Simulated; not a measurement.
Species: Sm VII. Configuration: [Kr] 4d10 4f2 5s2 5p4 6s2 (not the ground configuration). All-electron calculation, scalar-relativistic Kohn-Sham, r2SCAN, spin-unpolarised, spherical densities, finite nucleus; meta-GGA in the generalised Kohn-Sham scheme; Fermi nuclear charge, rms radius 5.0819 fm. Program: a radial shooting solver on a logarithmic mesh with Libxc functionals.

Unscreened Slater integrals over Kohn-Sham orbitals (cm^-1). Empty in this configuration: 5d.

integral    value
F0(6s,6s)   79034
F0(6s,5p)   94155
G1(6s,5p)  9024.0
F0(6s,4f)  102120
G3(6s,4f)  5068.9
F0(6s,5s)   95740
G0(6s,5s)  5817.5
F0(6s,5d)   90544
G2(6s,5d)   17976
F0(5p,5p)  142510
F2(5p,5p)   77647
F0(5p,4f)  170920
F2(5p,4f)   60287
G2(5p,4f)   26058
G4(5p,4f)   21707
F0(5p,5s)  149010
G1(5p,5s)  101650
F0(5p,5d)  128210
F2(5p,5d)   66769
G1(5p,5d)   81498
G3(5p,5d)   51494
F0(4f,4f)  266170
F2(4f,4f)  131820
F4(4f,4f)   83851
F6(4f,4f)   60664
F0(4f,5s)  184310
G3(4f,5s)   30304
F0(4f,5d)  146880
F2(4f,5d)   43852
F4(4f,5d)   22434
G1(4f,5d)   16458
G3(4f,5d)   15601
G5(4f,5d)   12561
F0(5s,5s)  156860
F0(5s,5d)  132470
G2(5s,5d)   57330
F0(5d,5d)  118120
F2(5d,5d)   63213
F4(5d,5d)   43091

Derived for the open shells (J is the average intra-shell exchange parameter used in DFT+U). 4f: F4/F2 = 0.636, F6/F2 = 0.460, J = (286 F2 + 195 F4 + 250 F6)/6435 = 10760 cm^-1. 5p: J = F2/5 = 15530 cm^-1.

The run behind this needed 0.13 s on one thread (processor not recorded).
